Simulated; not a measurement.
Reactions of ClH$_{8}$NSi$_{3}$, SMILES `[SiH3][SiH2]N[SiH2]Cl`.

Program: an electronic-structure code. Geometries: PBE0-D4/def2-TZVP. ΔE: electronic, gas phase. CCSD(T)/CBS adds triple-zeta CCSD(T) − MP2 to the extrapolated MP2 energy (def2 sets, frozen cores). This one scheme is used for every species, atoms too. DFT in def2-TZVPP. Open shells (•) are unrestricted, without spin–orbit coupling. Spin–orbit coupling would lower the free atoms: a little for Cl, Si. Bonds to Ga, Mg, Se are less sure, by a few kJ/mol each and by 10 to 20 or more in all where they break to atoms, as the def2 sets lack core-valence functions. Scalar relativity is left out up to krypton. Each species was taken in one conformer, which may not be the lowest. Close contacts that the SMILES don't draw, and that count in the energies: Ga···Cl 2.78 Å in `Cl[SiH2][CH2][GaH2]`.

| reaction | CCSD(T)/CBS(def2) (kcal/mol) |
| --- | --- |
| `[SiH3][SiH2]N[SiH2]Cl` + `[OH][Mg][N]([SiH3])[SiH3]` → `[SiH3][O][Mg][N]([SiH3])[SiH3]` + `[SiH3]N[SiH2]Cl` | -30.3 |
| `[SiH3][SiH2]N[SiH2]Cl` + H₂O → `O[SiH2]N[SiH2]Cl` + SiH₄ | ? |
| `[SiH3][SiH2]N[SiH2]Cl` + `N=C(N)O` → `N=C(N)O[SiH3]` + `[SiH3]N[SiH2]Cl` | -19.8 |
| `[SiH3][SiH2]N[SiH2]Cl` + ethylene → `C=C[SiH2]Cl` + `N[SiH2][SiH3]` | ? |
| `[SiH3][SiH2]N[SiH2]Cl` + `C#C[SeH]` → `C#C[Se][SiH3]` + `[SiH3]N[SiH2]Cl` | -16.1 |
| `[SiH3][SiH2]N[SiH2]Cl` + H₂O → `O[SiH2]N[SiH2][SiH3]` + HCl | ? |
| `[SiH3][SiH2]N[SiH2]Cl` → `[SiH3]N[SiH2]Cl` + `[SiH2]` | 55.9 |
| `[SiH3][SiH2]N[SiH2]Cl` + H–F → `F[SiH2]N[SiH2]Cl` + SiH₄ | -36.6 |
| `[SiH3][SiH2]N[SiH2]Cl` + `[CH3][GaH2]` → `Cl[SiH2][CH2][GaH2]` + `N[SiH2][SiH3]` | 10.5 |
| `[SiH3][SiH2]N[SiH2]Cl` → Cl• + 8 H• + N• + 3 Si• | 973.6 |

Q: Fill in the missing values. (Estimate.)

A: the program gave: `[SiH3][SiH2]N[SiH2]Cl` + H₂O → `O[SiH2]N[SiH2]Cl` + SiH₄: -26.3 kcal/mol; `[SiH3][SiH2]N[SiH2]Cl` + ethylene → `C=C[SiH2]Cl` + `N[SiH2][SiH3]`: +16.6 kcal/mol; `[SiH3][SiH2]N[SiH2]Cl` + H₂O → `O[SiH2]N[SiH2][SiH3]` + HCl: +1.0 kcal/mol.

Largest T1 diagnostic: 0.014, for `[SiH2]`.

Wall-clock times of runs on species here (2 to 15 atoms): PBE0-D4/def2-TZVPP single point (21 runs), 0.15 to 8 s each on 2 to 4 threads, plus one NVIDIA H100 GPU for 2 of the runs; PBE0-D4/def2-TZVP vibrational analysis (17 runs), 0.8 s to 6.3 min each on 2 to 4 threads, plus one NVIDIA H100 GPU for one of the runs. They ran on various AMD EPYC, Arm Neoverse and Intel Xeon processors (where recorded). Some hosts and some GPUs were shared, so the times are rough. The program was a development build.
